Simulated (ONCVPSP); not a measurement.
**How hard is this Rh ONCV potential?**

```json
{"Element": "rhodium", "Generator": "ONCVPSP 4.0.1", "Type": "optimised norm-conserving Vanderbilt (ONCV)", "Functional": "PBEsol", "Relativity": "fully relativistic", "Frozen core": "[Kr]", "Valence charge": "9", "Reference configuration": "4d8 5s1", "Partial waves": "5s: rc 2.75 bohr, ncon 5, nbas 8, qcut 1.9 1/bohr, 2 projectors, debl 3.8 Ha; p scattering state at 0.04 Ha: rc 2.55 bohr, ncon 3, nbas 7, qcut 2.9 1/bohr, 1 projector; 4d: rc 1.60 bohr, ncon 3, nbas 7, qcut 9.7 1/bohr, local", "Local potential": "the d channel", "Core correction": "Teter function, fcfact 4.75, rcfact 1.15"}
```

Open shells are filled in proportion to 2j + 1.

For each optimised wave give the share of its norm inside rc, the residual kinetic energy above qcut (Ha) and the cutoffs (Ha) for errors of 10, 1, 0.1 and 0.01 mHa per electron.

```csv
wave,norm inside rc,residual KE,10 mHa,1 mHa,0.1 mHa,0.01 mHa
5s,0.390,1.3e-02,2.0,13.0,19.0,22.1
s projector 2,0.190,9.6e-01,10.3,21.5,24.9,27.1
p projector 1 j=3/2,0.187,7.2e-05,0.9,2.7,4.0,9.5
p projector 1 j=1/2,0.206,1.3e-04,0.9,2.9,4.4,14.1
4d j=5/2,0.594,1.9e-08,21.0,27.6,33.3,37.8
4d j=3/2,0.607,2.2e-08,21.3,27.9,33.6,38.1
```

The occupied waves need 28 Ha and 34 Ha for 1 and 0.1 mHa. Note: ghosts flagged at negative energy: s at -20.7 eV, p3/2 at -34.7 eV, p1/2 at -31.0 eV; no localised positive-energy state flagged. A true bound ghost makes a file unfit for plane-wave use.

Run time: the ONCVPSP run behind this took 5.7 s of wall time on one thread (processor not recorded).
